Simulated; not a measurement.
Consider the ligand exchange at the Al–C bond: `BN([SiH3])[CH2][AlH2]` + `BBO` → `BB[O][AlH2]` + `BN(C)[SiH3]`.

Computed with an electronic-structure code on PBE0-D4/def2-TZVP structures; ΔE is electronic, products minus reactants. CBS: MP2 limit from def2 TZ/QZ plus the TZ coupled-cluster correction, frozen cores. DFT in def2-TZVPP. B3LYP here is the variant with VWN-RPA as its local correlation; programs differ in this. Each species was taken in one conformer, which may not be the lowest. Close contacts that the SMILES don't draw, and that count in the energies: H···Al 1.95 Å in `BN([SiH3])[CH2][AlH2]`.

CCSD(T)/CBS gives -127.6 kJ/mol.

**Question.** Another level gave -140.5 kJ/mol. Which?
A. PBE0-D4/def2-TZVPP
B. MP2/def2-TZVPP
C. SCS-MP2/def2-TZVPP
D. B3LYP/def2-TZVPP

**Answer.** D. B3LYP -140.5, PBE0-D4 -117.7, SCS-MP2/def2-TZVPP -136.1, MP2/def2-TZVPP -130.8 kJ/mol.

Largest T1 diagnostic among the species: 0.014.

From PBE to PBE0 (25 % exact exchange), in def2-TZVPP and without D4, ΔE moves by −4.4 kJ/mol. The D4 term adds +6.4 kJ/mol with B3LYP and +3.4 kJ/mol with PBE0; it sums over pairs of atoms, weighted by their polarisabilities, and B3LYP, whose exchange is more repulsive, gets the larger term. In def2-TZVPP, CCSD(T) changes the Hartree–Fock value by +34.1 kJ/mol (the triples alone add +5.3 kJ/mol) and MP2 changes it by +30.8 kJ/mol.

CCSD(T)/CBS has its own doubt, a few kJ/mol and more with outer-core shells, so smaller differences from it don't rank the levels.

Wall-clock times of runs on species here (7 to 14 atoms): PBE0-D4/def2-TZVPP single point (4 runs), 1.2 to 5.5 s each; CCSD(T)/def2-TZVPP single point (4 runs), 12 s to 17 min each. They ran on 2 to 4 threads of Arm Neoverse V1 or Arm Neoverse V2 (where recorded). Some hosts were shared, so the times are rough. The program was a development build.
